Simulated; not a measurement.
Reactions of C2H7NOSi, SMILES `NC([SiH3])=CO`.

Gas-phase electronic energies from the program, PBE0-D4/def2-TZVP geometries. CBS: MP2 limit from def2 TZ/QZ plus the TZ coupled-cluster correction, frozen cores. This one scheme is used for every species. Double bonds are as drawn, so ΔE can hold a change between cis and trans. For Br outer-core shells are correlated without core-valence functions, which leaves a few kJ/mol of doubt a bond. Scalar relativity is left out up to krypton. One conformer a species, not always the lowest.

Q: Order these by ΔE at CCSD(T)/CBS, lowest first. (Estimate.)
A. `N/C([SiH3])=C\O` + `O[SiH2]PO` → `OP[SiH2][SiH3]` + `N/C(O)=C\O`
B. `N/C([SiH3])=C\O` + `FB1CC1Cl` → `FB1CC1[SiH3]` + `N/C(Cl)=C\O`
C. `N/C([SiH3])=C\O` + `N[SiH2]CCl` → `[SiH3][SiH2]CCl` + `NC(N)=CO`
D. `N/C([SiH3])=C\O` + `O[Si](F)(Cl)Br` → `O[Si]([SiH3])(Cl)Br` + `N/C(F)=C\O`
E. `N/C([SiH3])=C\O` + `FC#CS` → `[SiH3]C#CS` + `N/C(F)=C\O`
F. `N/C([SiH3])=C\O` + `C[Si](O)(O)F` → `C[Si](O)(O)[SiH3]` + `N/C(F)=C\O`

A: E (-1.15 eV), B (-0.29 eV), C (+1.26 eV), A (+1.65 eV), D (+2.30 eV), F (+2.76 eV).

Largest T1 diagnostic: 0.014, for `OP[SiH2][SiH3]`.

Wall times of runs on species here: PBE0-D4/def2-TZVP vibrational analysis (11 runs), 33 s to 4.7 min each. They ran on 2 to 4 threads of various AMD EPYC, Arm Neoverse and Intel Xeon processors (where recorded), plus one NVIDIA H100 GPU for one of the runs. Some shared hosts and GPUs; development build.
